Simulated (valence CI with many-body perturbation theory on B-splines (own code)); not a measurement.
The numbers below are computed, except where a source is named.
## Cf27+ in three bases

Level of theory: configuration interaction combined with many-body perturbation theory (CI+MBPT): three valence electrons over a frozen Dirac-Fock core [Xe] 4f14, radial functions for each j: 7 s, 7 p, 8 d, 6 f, 4 g, 1 h, with the one-electron correlation potential Σ1, the two-electron term Σ2, the three-electron term Σ3, Breit, model QED; selected CI, second order for the rest (own B-spline code, finite nucleus).

The last digits are not significant, and no measured levels were compared; by estimate large intervals hold to a few tenths of a per cent, small ones and those within an open d or f shell to about a per cent. Only levels of the ground parity were solved; by the run's estimate the other parity begins above the list, which can be wrong where configurations are misplaced.

The reference run has the lowest level (5d3/2^3) J=3/2 and an ionisation energy of 779.435 eV. Its largest variational space holds 4734 state functions.

Levels are named by their leading jj configuration (3d3/2^4 stands for four electrons in 3d with j = 3/2), which in mixed levels can hold well under half, so a name can repeat and another be missing. Letters in brackets count levels of one name in rising energy.

Changed runs:
A. basis 6 s, 6 p, 5 d, 5 f, 1 g
B. basis 5 s, 5 p, 4 d, 4 f

Excitation energies of the reference run in cm⁻¹, and shifts in cm⁻¹:

```
                    Level  Reference       A       B
(5d3/2^2 5d5/2) J=5/2 [a]     117312    -173    -526
    (5d3/2^2 5d5/2) J=3/2     128716    -120     -84
    (5d3/2^2 5d5/2) J=7/2     138453     -37    +160
    (5d3/2^2 5d5/2) J=9/2     139368    +3.5    +374
    (5d3/2^2 5d5/2) J=1/2     139509     -70    +205
(5d3/2^2 5d5/2) J=5/2 [b]     184188     +96    +844
(5d3/2 5d5/2^2) J=7/2 [a]     253302    -154    -340
    (5d3/2 5d5/2^2) J=9/2     263336    -122     -81
(5d3/2 5d5/2^2) J=3/2 [a]     271401     -71     -11
    (5d3/2 5d5/2^2) J=1/2     277156     -33    +400
(5d3/2 5d5/2^2) J=5/2 [a]     279540     -69    +260
   (5d3/2 5d5/2^2) J=11/2     282804    +8.0    +665
   Ionisation energy (eV)    779.435  -0.046  -0.122
```

Cost: 3 timed runs behind this took 70 to 85 s of wall time each, on one thread of Arm Neoverse N1. The hosts were shared, so the times are rough.
